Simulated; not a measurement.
Abridged output of a molecular run:

```
Functional definition: HF
963 factors; integrals over basis functions are off by at most 1.2e-3 eV
mean field evaluation 1: about -80422.6351 eV, gradient 2.7e1 eV
mean field evaluation 2: about -80422.6731 eV, gradient 2.7e1 eV
mean field evaluation 4: about -80424.7235 eV, gradient 3.3e0 eV
mean field evaluation 8: about -80424.7640 eV, gradient 5.7e-4 eV
mean field -80424.76397308 eV, -2955.5555621478 hartree, gradient 2.5e-6 eV, S^2 0.000000; 0 other end points of the search recorded, 0 dependent functions left out
16 core orbitals not correlated: weight in the atoms' cores, before any rotation towards them, 1.000 or more for the frozen orbitals, at most 0.000 for the correlated occupied ones
reference -80424.76397308 eV, -2955.5555621478 hartree; 17, 17 occupied and 65, 65 virtual orbitals, 963 factors
second order -16.78685305 eV of doubles, -0.00000000 eV of singles
cycle   1  -17.15504787 eV  change   -3.7e-1 eV  update   9.2e-2
cycle   2  -17.63053980 eV  change   -4.8e-1 eV  update   2.8e-2
cycle   3  -17.71125130 eV  change   -8.1e-2 eV  update   1.3e-2
cycle   4  -17.70377619 eV  change    7.5e-3 eV  update   3.6e-3
cycle   5  -17.70580024 eV  change   -2.0e-3 eV  update   1.5e-3
cycle   6  -17.70609253 eV  change   -2.9e-4 eV  update   4.0e-4
cycle   7  -17.70591714 eV  change    1.8e-4 eV  update   1.5e-4
cycle   8  -17.70592560 eV  change   -8.5e-6 eV  update   6.6e-5
cycle   9  -17.70593797 eV  change   -1.2e-5 eV  update   3.3e-5
perturbative correction -0.51986757 eV, -0.0191047809 hartree
Total energy: -80442.98977863 eV, -2956.2253481478 hartree
```

Its atoms:

Z-matrix (Å, degrees):
```
Si
N 1 1.735
Br 1 2.213 2 108.0
H 1 1.489 2 112.6 3 118.7
H 1 1.478 2 108.7 3 -117.3
C 2 1.259 1 122.8 3 -115.2
H 6 1.102 2 124.3 1 0.3
H 6 1.096 2 120.1 1 -179.7
```

Which basis set was used?
A. def2-SVPD
B. def2-SVP
C. cc-pV(T+d)Z
D. cc-pV(Q+d)Z

B. It gives 98 functions.

Write the keys of the input that set method, charge and spin (a neutral closed shell needs none for the last two).


```yaml
correlation: {method: ccsd_t}
```

Wall-clock time of a run on this molecule (8 atoms): CCSD(T)/def2-SVP single point, 2.8 s. It ran on 4 threads of Arm Neoverse V2. The host was shared, so the time is rough. The program was a development build.
